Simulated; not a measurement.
Mulliken charges of CH5FGeO2 (`C[O][GeH]([OH])[F]`) from PBE/def2-TZVPP (PBE0-D4/def2-TZVP geometry).

```tsv
atom	x (Å)	y (Å)	z (Å)	charge (e)
C1	0.507	-0.346	-1.475	-0.146
O2	0.942	0.156	-0.227	-0.326
Ge3	-0.058	-0.076	1.197	0.694
O4	-1.581	0.788	1.069	-0.374
F5	0.889	0.657	2.436	-0.323
H6	-0.436	0.110	-1.795	0.099
H7	1.275	-0.106	-2.212	0.107
H8	0.380	-1.436	-1.458	0.093
H9	-0.365	-1.530	1.539	-0.012
H10	-1.469	1.732	0.929	0.188
```

Task: By hand: the dipole of these point charges (1 e Å = 4.8032 D).

Result: Σ q r = (-0.260, -0.350, -0.460) e Å, of length 0.634 e Å = 3.05 D.

Task: How does the dipole of the full density compare? (Best estimate.)

Result: The calculation gave: (-0.183, -0.129, -0.378) e Å, 2.11 D; the point charges give 1.45 times that, at 17° from its direction.

Point charges leave out the atoms' own dipoles, such as those of lone pairs, and Mulliken's split depends on the basis, so the two needn't agree.

Wall-clock times of runs on this molecule (10 atoms): PBE0-D4/def2-TZVPP single point, 3.2 s; PBE0-D4/def2-TZVP relaxation, 41 s; PBE0-D4/def2-TZVP vibrational analysis, 2.7 min. They ran on 4 threads (processor not recorded). The program was a development build.
